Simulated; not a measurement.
[WS(SMe)4]- (C₄H₁₂S₅W⁻), relaxed as a doublet with UKS r2SCAN-D4/def2-SVP, starting from the GFN2-xTB geometry. Force threshold 0.03 eV/Å.

In the def2 sets W takes a core potential; there is no spin–orbit coupling. The relaxation made no stability test and no search for a lower SCF solution. No other spin state of charge -1 was run.

Start:

```tsv
atom	x (Å)	y (Å)	z (Å)
W1	-0.7179	0.5749	-0.2374
S2	-2.3693	1.9036	-0.7874
S3	-0.7412	0.2433	2.2150
C4	0.7060	-0.8626	2.2094
H5	0.5227	-1.6924	1.5222
H6	0.8359	-1.2448	3.2202
H7	1.5885	-0.2924	1.9151
S8	1.1252	2.0382	0.2752
C9	1.3527	2.9767	-1.2633
H10	1.4973	2.2837	-2.0915
H11	2.2257	3.6149	-1.1403
H12	0.4619	3.5803	-1.4291
S13	0.5117	-0.0636	-2.2878
C14	1.7221	-1.0902	-1.3937
H15	2.1951	-0.4910	-0.6116
H16	2.4731	-1.4178	-2.1099
H17	1.2113	-1.9578	-0.9730
S18	-1.6114	-1.6550	-0.4273
C19	-3.0410	-1.6168	0.6920
H20	-2.7215	-1.2680	1.6737
H21	-3.4446	-2.6255	0.7560
H22	-3.7822	-0.9378	0.2737
```

```csv
step,energy (eV),largest force component (eV/Å),SCF passes
1,-60328.1718,1.776,24
2,-60328.3263,1.770,29
3,-60328.4295,0.384,31
4,-60328.4750,0.188,28
5,-60328.5059,0.347,28
6,-60328.5308,0.233,24
7,-60328.5571,0.095,28
8,-60328.5592,0.153,28
9,-60328.5679,0.061,24
10,-60328.5716,0.015,24
11,-60328.5726,0.206,23
12,-60328.5769,0.045,25
13,-60328.5783,0.006,24
14 (rejected),-60328.5730,0.320,23
15,-60328.5800,0.090,24
16 (rejected),-60328.5752,0.286,23
17,-60328.5813,0.046,24
18,-60328.5820,0.047,24
19,-60328.5823,0.088,25
20,-60328.5829,0.064,26
21,-60328.5836,0.013,25
22,-60328.5841,0.010,25
```

Force components are those of the run's own axes.

End:

```xyz
22

W    -1.029    0.832   -0.348
S    -2.648    2.141   -0.894
S    -1.155    0.652    2.104
C     0.145   -0.566    2.500
H    -0.043   -1.525    1.990
H     0.149   -0.725    3.590
H     1.129   -0.182    2.186
S     0.933    2.055    0.301
C     1.922    2.656   -1.119
H     1.636    2.128   -2.043
H     2.994    2.507   -0.908
H     1.737    3.735   -1.251
S     0.056    0.236   -2.477
C     1.492   -0.758   -1.947
H     2.149   -0.178   -1.278
H     2.055   -1.055   -2.846
H     1.152   -1.661   -1.417
S    -1.643   -1.482   -0.541
C    -2.605   -2.104    0.889
H    -2.511   -1.420    1.748
H    -2.248   -3.111    1.160
H    -3.666   -2.174    0.601
```

By distances, no bond broke or formed. The bond that changes most is W1–S2, from 2.19 to 2.15 Å (atoms count from 1).

The force fell under the threshold at step 10, but the optimiser went on and released 0.012 eV more. No frequencies were taken in this run, so the end may be a saddle point.

Run time 3.4 min (4 threads of Intel Xeon on a shared host), peak host memory 0.59 GiB.
